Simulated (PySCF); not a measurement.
A GIAO shielding run with PySCF (density fitting, non-relativistic, gas phase) on `C1SC=C(CC)[SiH2]1`, C5H10SSi:

```
$ OMP_NUM_THREADS=1 python probes_run.py task.json out

{"job": {"kind": "nmr", "xc": "PBE0", "basis": "pcSseg-1"}, "charge": 0, "multiplicity": 1}
C     -2.379327    -0.132425     0.158676
C     -1.336930    -0.404551    -0.923770
C      0.053482    -0.326345    -0.367690
C      0.832824    -1.407134    -0.252171
S      2.441109    -1.326164     0.405743
C      2.511167     0.463479     0.751568
Si     0.844657     1.257027     0.246196
H     -2.293140    -0.866667     0.956379
H     -2.233204     0.857981     0.583495
H     -3.382604    -0.188210    -0.257542
H     -1.446067     0.337931    -1.718746
H     -1.512136    -1.392528    -1.356840
H      0.550110    -2.403856    -0.556035
H      2.730603     0.568939     1.810696
H      3.358127     0.855992     0.194856
H      1.047137     2.257624    -0.807003
H      0.207194     1.860937     1.421202
```

Hardware: 1 thread of an Arm Neoverse N1, shared host. The job also computes population analyses, field gradients, ring-centre shieldings.

Task: How large is the calculation?

Result: 70 electrons, 183 basis functions and 993 auxiliary functions.

Task: How long does it take, and how much memory does it need?

Result: 64 s of wall time, with 14 SCF cycles and 5 response iterations; peak memory 0.83 GiB. Times on a shared host scatter by some tens of per cent.
